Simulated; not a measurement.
Species: Cn. Configuration: [Rn] 5f13.5 6d9.5 7s2 7p1 (fractional occupations, a model configuration).

Method: scalar-relativistic Kohn-Sham, r2SCAN, spin-unpolarised, spherical densities, finite nucleus; meta-GGA in the generalised Kohn-Sham scheme; Fermi nuclear charge, rms radius 6.07 fm (estimated from 0.836 A^(1/3) + 0.57 fm); computed with a radial shooting solver on a logarithmic mesh with Libxc functionals.

Energy parts (eV):
total: -1276584.32
kinetic: 1689444.83
electron-nucleus: -3401554.82
Hartree: 454070.05
exchange-correlation: -18544.38

Orbitals (lengths in bohr, moments of r in powers of bohr):
orbital  occ.  eigenvalue (eV)   <1/r>
1s          2        -192346.8   187.1
2s          2        -39203.76   44.20
2p          6        -29455.40   31.38
3s          2        -10527.53   15.75
3p          6        -7921.622   12.29
3d         10        -6334.571   11.04
4s          2        -3017.137   6.873
4p          6        -2172.591   5.592
4d         10        -1566.226   4.995
4f         14        -1004.103   4.628
5s          2        -785.3428   3.237
5p          6        -506.3707   2.653
5d         10        -285.0882   2.271
6s          2        -144.4217   1.481
5f       13.5         -81.7442   1.839
6p          6         -68.5723   1.136
6d        9.5         -12.7602  0.7798
7s          2         -12.4978  0.5482
7p          1          -2.0087  0.3091

The highest occupied level is 7p at -2.009 eV. The density falls to 0.001 e/bohr^3 at r = 4.61 bohr. Summed over all electrons, <r^2> = 90.87 bohr^2, which gives a Langevin (diamagnetic) susceptibility term of -72 x 10^-6 cm^3/mol.

The calculation behind this needed 0.18 s on one thread (processor not recorded).
